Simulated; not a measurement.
Computed with an electronic-structure code on PBE0-D4/def2-TZVP structures; ΔE is electronic, products minus reactants. CCSD(T)/CBS adds triple-zeta CCSD(T) − MP2 to the extrapolated MP2 energy (def2 sets, frozen cores). DFT in def2-TZVPP. B3LYP here is the variant with VWN-RPA as its local correlation; programs differ in this. For Ge outer-core shells are correlated without core-valence functions, which leaves a few kJ/mol of doubt a bond. Scalar relativity is left out up to krypton. Each species was taken in one conformer, which may not be the lowest. Close contacts that the SMILES don't draw, and that count in the energies: H···Si 1.62 Å in `C[Si]1(Cl)C[SiH2]1`.

Consider the formal exchange of groups at a C–Si bond: `C[SiH](N)[GeH2][NH2]` + `Cl[SiH]1C[SiH2]1` → `C[Si]1(Cl)C[SiH2]1` + `N[SiH2][GeH2][NH2]`.

```
          level  ΔE (kJ/mol)
        ωB97X-V         33.0
         B2PLYP         25.7
            PBE         21.1
         r2SCAN         29.0
           PBE0         25.6
          B3LYP         25.5
CCSD/def2-TZVPP         23.6
   HF/CBS(def2)         35.9
```

Q: What does CCSD(T)/CBS give? (An estimate is asked.)

A: the program gave: +25.3 kJ/mol. The listed levels differ from it by 7.7, 0.4, -4.2, 3.7, 0.3, 0.2, -1.7, 10.6 kJ/mol.

Largest T1 diagnostic among the species: 0.013.

In def2-TZVPP, CCSD(T) changes the Hartree–Fock value by −14.3 kJ/mol (the triples alone add −1.7 kJ/mol) and MP2 changes it by −10.6 kJ/mol. From PBE to PBE0 (25 % exact exchange), in def2-TZVPP and without D4, ΔE moves by +4.4 kJ/mol.

CCSD(T)/CBS has its own doubt, a few kJ/mol and more with outer-core shells, so smaller differences from it don't rank the levels.

Wall times of runs on species here (9 to 15 atoms): PBE0-D4/def2-TZVPP single point (4 runs), 3 to 4.2 s each on 2 to 4 threads, plus one NVIDIA H100 GPU for one of the runs; PBE0-D4/def2-TZVP vibrational analysis, 2.3 min on 2 threads. They ran on AMD EPYC 7R13 or Arm Neoverse V2. The hosts and some GPUs were shared, and the program was a development build.
